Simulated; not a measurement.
`F[SiH2]CC[SiH3]` → `CC[SiH2]F` + `[SiH2]` at 400 K and 1 bar (silylene formation by 1,1-elimination).

Isolated molecules relaxed with PBE0-D4/def2-TZVP; ΔE leaves out vibrations. CCSD(T)/CBS adds triple-zeta CCSD(T) − MP2 to the extrapolated MP2 energy (def2 sets, frozen cores). This one scheme is used for every species. Each species was taken in one conformer, which may not be the lowest.

```
          species  CCSD(T)/CBS energy (Eh)  H − E (kJ/mol)  S (J/(mol·K))
`F[SiH2]CC[SiH3]`               -759.53495           301.7          418.0
      `CC[SiH2]F`               -469.26003           252.7          349.8
         `[SiH2]`               -290.19011            44.2          218.1
```

H − E and S are ideal-gas, rigid-rotor, harmonic terms from PBE0-D4/def2-TZVP, for one conformer and one mirror image of each species. 1 Eh = 2625.50 kJ/mol, R = 8.31446 J/(mol·K).

Q: By hand: ΔE, ΔH, ΔS and ΔG.

A: ΔE = (-469.26003) + (-290.19011) − (-759.53495) = 0.08481 Eh = 222.7 kJ/mol. Δ(H − E) = 252.7 + 44.2 − 301.7 = -4.8, so ΔH = 217.9 kJ/mol. ΔS = 349.8 + 218.1 − 418.0 = 149.9 J/(mol·K). ΔG = 217.9 − 400 × (149.9)/1000 = 157.9 kJ/mol.

Q: By hand: the equilibrium constant, and the temperature at which ΔG would vanish if ΔH and ΔS stayed fixed.

A: log₁₀ K = −ΔG/(RT ln 10) = -20.6. ΔG = 0 at ΔH/ΔS = 1454 K.

The number of gas molecules changes by +1, which sets the sign of ΔS. A doubt of 5 kJ/mol in ΔE shifts log₁₀ K by 0.7 here. Other conformers and mirror images would add mixing entropy, several J/(mol·K) or more a flexible species. Modes under 60 cm⁻¹, often nearly free rotors, make the harmonic entropy too high. These are equilibria of isolated gas molecules and say nothing of rates. Largest T1 diagnostic: 0.014 (customary marks: 0.02 for closed shells, 0.045 for open ones).

Wall times of runs on species here (3 to 14 atoms): PBE0-D4/def2-TZVP relaxation (3 runs), 1.3 to 22 s each on 2 to 4 threads, plus one NVIDIA H100 GPU for one of the runs; PBE0-D4/def2-TZVP vibrational analysis (3 runs), 0.9 s to 1.7 min each on 2 to 4 threads, plus one NVIDIA H100 GPU for one of the runs. They ran on AMD EPYC 7R13 or AMD EPYC 9R45 (where recorded). Some hosts and some GPUs were shared with other jobs. The program was a development build.
